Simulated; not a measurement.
Species: AlOH5, charge 0, singlet. AlOH5 (SMILES O.[AlH3]).
B3LYP-D3(BJ)/def2-TZVP minimum from the program:
```
Al
H 1 1.5857
H 1 1.5959 2 118.18
H 1 1.5959 2 118.18 3 -152.84
O 1 2.0444 2 102.84 3 103.58
H 5 0.9659 1 112.40 2 -118.99
H 5 0.9659 6 107.94 1 124.52
```
Charge 0, spin multiplicity 1.

Property: atomisation energy (electronic, to ground-state atoms), in kcal/mol. UHF or UKS for unpaired electrons; spin-orbit terms are left out. CBS(X,Y): correlation extrapolated as X^-3, Hartree-Fock from the larger set (Q,5: extrapolated as (X+1)exp(-9√X)). A bracket is a step between two methods taken in the basis named. The functionals are non-relativistic, so their misses hold any scalar relativity. 'core' is core correlation in cc-pwCVTZ (1s frozen past Ne), 'X2C' scalar relativity in cc-pVTZ-DK, both at CCSD(T). For partners of very few electrons the exact lower level stands in for a higher one.

CCSD(T)/CBS(cc-pV(Q+d)Z,cc-pV(5+d)Z) + [CCSDT(Q) - CCSD(T)]/cc-pV(T+d)Z + core + X2C gives 466.0 kcal/mol.

Q: How far off this value is PBE/def2-TZVPD, in which direction, and which of these levels come nearer: r2SCAN/def2-TZVPD, B3LYP/def2-TZVPD, wB97M-V/def2-TZVPD, CCSD(T)/CBS(cc-pV(Q+d)Z,cc-pV(5+d)Z) + core + X2C?

A: PBE gives 455.0 kcal/mol, 11.0 kcal/mol below it. Differences of the others: r2SCAN/def2-TZVPD -4.7; B3LYP/def2-TZVPD -6.5; wB97M-V/def2-TZVPD -1.6; CCSD(T)/CBS(cc-pV(Q+d)Z,cc-pV(5+d)Z) + core + X2C 0.0 kcal/mol. Nearer than PBE: r2SCAN/def2-TZVPD, B3LYP/def2-TZVPD, wB97M-V/def2-TZVPD, CCSD(T)/CBS(cc-pV(Q+d)Z,cc-pV(5+d)Z) + core + X2C.
